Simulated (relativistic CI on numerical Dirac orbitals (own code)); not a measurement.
**What each ingredient does to the levels of Fl¹⁰⁺**

Base calculation: Dirac-Coulomb-Breit CI, separate exchange-only KLI orbitals for each configuration, model QED (radiative potential, 1s self-energy scaled to tabulated hydrogen-like ionisation energies up to Z = 110 and extrapolated), unscaled Slater integrals.

CI space (outside the closed core [Xe] 4f14 5d10 5f14 6s2): 6p6.6d4, 6p6.6d3.7s, 6p6.6d3.6f, 6p6.6d3.7p, 6p6.6d2.7s.7p, 6p5.6d5, 6p6.6d2.6f.7s, 6p6.6d3.6g, 6p6.6d3.8p, 6p5.6d4.7s, 6p6.6d2.7s2, 6p6.6d.6f.7s2, 6p6.6d.7s2.7p, 6p6.6d.6g.7s2, 6p6.6d.7s2.8p, 6p6.6d2.7p2, 6p6.6d.7s.7p2, 6p6.6d.6f.7p2, 6p6.6d.7p3, 6p6.6d.6g.7p2, 6p6.6d.7p2.8p. Double excitations out of closed p, d and f shells are left out; levels of such configurations are missing from the list, as are those of other unlisted configurations, and high levels can miss mixing partners.

Variants: (1) QED terms removed. Shifts of the energy above 6p6.6d4 3P_0, in cm⁻¹, for the lowest level and the first level of each name with at least 55 % of one term (blank where a level changes its place among those of its configuration and J or its character, or is not in the variant):

```
          Level      Base     Δ(1)
   6p6.6d4 3P_0       0.0      0.0
   6p6.6d4 5D_1   34994.6    -78.2
   6p6.6d4 5D_0   81272.9   -157.8
   6p6.6d4 3H_5   93573.9   -153.6
   6p6.6d4 3G_4  102776.8   -159.5
   6p6.6d4 3D_1  139024.1   -248.6
   6p6.6d4 3G_5  141142.3   -243.7
   6p6.6d4 1S_0  167403.6   -221.5
6p6.6d3.7s 5F_1  170399.6  -1309.6
   6p6.6d4 1D_2  172758.3   -309.9
6p6.6d3.7s 5F_3  207146.3  -1453.4
6p6.6d3.7s 5P_1  216668.7  -1442.8
6p6.6d3.7s 3F_2  226256.4  -1420.7
6p6.6d3.7s 3G_3  230940.8  -1438.3
6p6.6d3.7s 3P_0  236475.2  -1421.1
6p6.6d3.7s 5P_3  243002.8  -1472.0
6p6.6d3.7s 3H_6  274422.5  -1530.6
6p6.6d3.7s 1H_5  284923.7  -1533.9
```

At this charge energies of transitions that change n are usually good to better than 1 %, and those within a shell (Δn = 0) to a few per cent. Terms inside the open d or f shell come out 10 to 20 % too wide with unscaled integrals. Levels and lines within the n = 5 or 6 shells can be off by up to 10 % or somewhat more, and those that change n by about 2 %, since core polarisation is missing.

Ionisation energy from the two ground configurations alone: base 159.382 eV.

LS names give the leading component of a level, which can be under half, so a name can repeat, a term be missing and a line seem to break the LS rules.

Timing: of two timed runs behind this, the shorter needed 3.4 s of wall time and the longer 4.1 s, on one thread of Arm Neoverse V2. The hosts were shared, so the times are rough.
